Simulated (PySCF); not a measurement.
ClGe, SMILES [Cl][Ge] (connectivity only; charge and spin as stated), charge +1, multiplicity 1. Heavy atoms are numbered as in [Cl:1][Ge:2].

The structure is a stationary point at r2SCAN-D4/def2-TZVP. The spin state was assumed, not searched.

Level of theory: PBE/def2-TZVPD (PySCF).

Mulliken values depend strongly on the basis, most of all with diffuse functions as here. Atomic charges (e), one atom of each kind:

| atom | Mulliken | meta-Löwdin | IAO |
|---|---|---|---|
| Cl1 | 0.03 | 0.05 | ? |
| Ge2 | 0.97 | 0.95 | ? |

Question: Some entries are withheld; supply them. (The exact figures need the calculation; the answer reports its results.)

Answer: 
- Cl1, IAO: 0.02
- Ge2, IAO: 0.98
